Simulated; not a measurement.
`C=C[SiH](F)F` + silanol → `C=C[SiH](F)O[SiH3]` + H–F at 298.15 K and 1 bar (ligand exchange at the Si–F bond).

Isolated molecules relaxed with PBE0-D4/def2-TZVP; ΔE leaves out vibrations. CCSD(T)/CBS is the MP2 limit (def2-TZVPP, def2-QZVPP) plus CCSD(T) − MP2 in def2-TZVPP, frozen cores. This one scheme is used for every species. Each species was taken in one conformer, which may not be the lowest.

| species | CCSD(T)/CBS energy (Eh) | H − E (kJ/mol) | S (J/(mol·K)) |
| --- | --- | --- | --- |
| `C=C[SiH](F)F` | -567.29655 | 169.6 | 326.5 |
| `O[SiH3]` | -366.69042 | 113.5 | 257.8 |
| `C=C[SiH](F)O[SiH3]` | -833.58428 | 249.1 | 408.3 |
| H–F | -100.39570 | 33.5 | 173.6 |

H − E and S are ideal-gas, rigid-rotor, harmonic terms from PBE0-D4/def2-TZVP, for one conformer and one mirror image of each species. 1 Eh = 2625.50 kJ/mol, R = 8.31446 J/(mol·K).

By hand: ΔE, ΔH, ΔS and ΔG.

ΔE = (-833.58428) + (-100.39570) − (-567.29655) − (-366.69042) = 0.00699 Eh = 18.4 kJ/mol. Δ(H − E) = 249.1 + 33.5 − 169.6 − 113.5 = -0.5, so ΔH = 17.9 kJ/mol. ΔS = 408.3 + 173.6 − 326.5 − 257.8 = -2.4 J/(mol·K). ΔG = 17.9 − 298.15 × (-2.4)/1000 = 18.6 kJ/mol.

By hand: the equilibrium constant, and the temperature at which ΔG would vanish if ΔH and ΔS stayed fixed.

log₁₀ K = −ΔG/(RT ln 10) = -3.3. ΔH and −TΔS have one sign here, so there is no such temperature.

The number of gas molecules stays the same, so ΔS is small and ΔH decides. A doubt of 5 kJ/mol in ΔE shifts log₁₀ K by 0.9 here. Other conformers and mirror images would add mixing entropy, several J/(mol·K) or more a flexible species. Modes under 60 cm⁻¹, often nearly free rotors, make the harmonic entropy too high. These are equilibria of isolated gas molecules and say nothing of rates. Largest T1 diagnostic: 0.012 (customary marks: 0.02 for closed shells, 0.045 for open ones).

ΔS is within the doubt of such terms, so its sign, and with it that verdict, could turn.

Wall-clock times of runs on species here (2 to 13 atoms): CCSD(T)/def2-QZVPP single point, 0.75 s on 2 threads; MP2/def2-QZVPP single point (3 runs), 4.3 to 32 s each on 2 threads, plus one NVIDIA H100 GPU for one of the runs; CCSD(T)/def2-TZVPP single point (4 runs), 0.25 s to 3.7 min each on 2 threads, plus one NVIDIA H100 GPU for one of the runs; PBE0-D4/def2-TZVP vibrational analysis (4 runs), 1.2 s to 3.5 min each on 2 threads, plus one NVIDIA H100 GPU for one of the runs. The processor wasn't recorded. Some GPUs were shared with other jobs. The program was a development build.
